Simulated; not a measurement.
Values are calculated unless marked as measured or tabulated.
Correlation energies from several functionals, in hartree. Species: As4+ [Ar] 3d10 4s1; Tl2+ [Xe] 4f14 5d10 6s1; Ra2+ [Rn]; Bi [Hg] 6p3. Code: a radial shooting solver on a logarithmic mesh with Libxc functionals. Model: non-relativistic Kohn-Sham, r2SCAN, spin-polarised, spherical densities, point nucleus; meta-GGA in the generalised Kohn-Sham scheme. Every spin shell is full or empty, so the densities are truly spherical. Functionals are evaluated on that one density, not self-consistently.

functional     As4+     Tl2+     Ra2+       Bi
PW92        -2.7573  -8.3468  -9.1250  -8.6281
PZ          -2.7532  -8.3531  -9.1360  -8.6343
Wigner      -1.5404  -4.2784  -4.6659  -4.4162
Chachiyo    -2.7185  -8.2566  -9.0290  -8.5336
PBE         -1.4474  -4.9184  -5.3971  -5.0937
P86         -1.6419  -5.5187  -6.0640  -5.7241
PW91        -1.5768  -5.2760  -5.7881  -5.4625
revTPSS     -1.4676  -4.9537  -5.4382  -5.1330
Tao-Mo      -1.3839  -4.8098  -5.2794  -4.9783

Timing: 4 timed runs behind this needed 0.25 to 0.44 s of wall time each, on one thread (processor not recorded).
